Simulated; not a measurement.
All-electron atom: S V in [Ne] 3s2. Calculated with a radial shooting solver on a logarithmic mesh with Libxc functionals: scalar-relativistic Kohn-Sham, RPBE, spin-unpolarised, spherical densities, finite nucleus; Fermi nuclear charge, rms radius 3.2611 fm.

Local quantities along the radius. ELF = 1/(1 + alpha^2) is the electron localisation function; alpha = (tau - tau_W)/tau_unif compares the Pauli kinetic energy density with that of the uniform gas. tau is taken from the large components.

```
   r/bohr * ELF (the largest magnitude, 1, reaches the edge; | marks zero)
 0.007247 |                                                      *
 0.009213 |                                                      *
  0.01181 |                                                      *
  0.01501 |                                                      *
  0.01908 |                                                      *
  0.02426 |                                                      *
  0.03083 |                                                      *
   0.0392 |                                                      *
  0.04983 |                                                      *
  0.06335 |                                                     *
  0.08053 |                                                  *
   0.1024 |                                      *
   0.1301 |                   *
   0.1668 |           *
    0.212 |                   *
   0.2695 |                                    *
   0.3426 |                                             *
   0.4356 |                                               *
   0.5537 |                                           *
   0.7039 |                       *
   0.8948 |     *
    1.138 |           *
    1.446 |                                                *
    1.853 |                                                      *
    2.356 |                                                      *
    2.995 |                                                      *
    3.807 |                                                      *
     4.84 |                                                      *
```

On this mesh the ELF has minima near r = 0.17, 1.0 bohr, which separate the shells, and maxima near 0.44 (0.87).

Self-consistent cycle (total energy in hartree, residual of the potential): 1: -392.755087, 7e+00; 2: -394.104130, 4e+00; 3: -394.962138, 2e-01; 4: -394.965524, 1e-01; 5: -394.966660, 2e-02; 6: -394.966690, 2e-04; 7: -394.966690, 2e-04; 8: -394.966690, 9e-06; 9: -394.966690, 5e-06; 10: -394.966690, 2e-06; 11: -394.966690, 5e-07; 12: -394.966690, 5e-08; 13: -394.966690, 2e-08; 14: -394.966690, 1e-09.

Timing: the run behind this took 0.09 s (wall time) on one thread of Arm Neoverse N1. The host was shared, so the time is rough.
